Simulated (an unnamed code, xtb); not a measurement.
One start relaxed at several levels (xtb for GFN2-xTB, else the unnamed code in def2-TZVP; the unnamed code runs restricted): C3H8Ga2, drawn as [CH2]1[CH2][GaH][CH2][GaH]1.

```xyz
13

C      1.1627    -0.2648     0.7304
C      0.2827    -1.3999     0.2879
Ga    -1.5201    -0.5024     0.1682
C     -1.1692     1.2195    -0.7008
Ga     0.9249     0.9827    -0.8297
H      0.8132     0.2412     1.6401
H      2.2222    -0.5183     0.7434
H      0.2716    -2.2596     0.9680
H      0.5449    -1.6444    -0.7566
H     -2.4715    -0.5698     1.5549
H     -1.5151     1.3538    -1.7338
H     -1.3043     2.1178    -0.0679
H      1.7578     1.2442    -2.0043
```
Charge 0, spin multiplicity 1.

Bonds are judged by distance (1.2 times the sum of covalent radii, 1.32 for bridging hydrogen, 1.5 where pieces are held stiffly; atoms across a flat four-ring of two O, N, S or halogen bridges, and doubly bridged s-block atoms, are not joined).

| level | first stationary point | lowering from it (kcal/mol) | final structure | point group | C–C bonds (Å) | C–Ga bonds (Å) | C–H bonds (Å) | lowest mode (cm⁻¹) | rough cost (core-s, shared machine) |
|---|---|---|---|---|---|---|---|---|---|
| GFN2-xTB | minimum | 0.0 | same bonds | C2 | 1.543 | 2.052 to 2.067 | 1.096 to 1.101 | 41 | - |
| PBE | minimum | 0.0 | same bonds | C1 | 1.546 | 1.987 to 2.013 | 1.096 to 1.110 | 82 | 900 |
| PBE0 | minimum | 0.0 | same bonds | C1 | … | … | … | 82 | 2000 |

**Question.** Estimate the withheld PBE0 entries.

**Answer.** 
- PBE0, C–C bonds (Å): 1.540
- PBE0, C–Ga bonds (Å): 1.974 to 1.997
- PBE0, C–H bonds (Å): 1.089 to 1.103

GFN2-xTB: Another start of this set ends 28.9 kcal/mol lower at this level ([H][Ga]([Ga])[CH2]CC; C1).
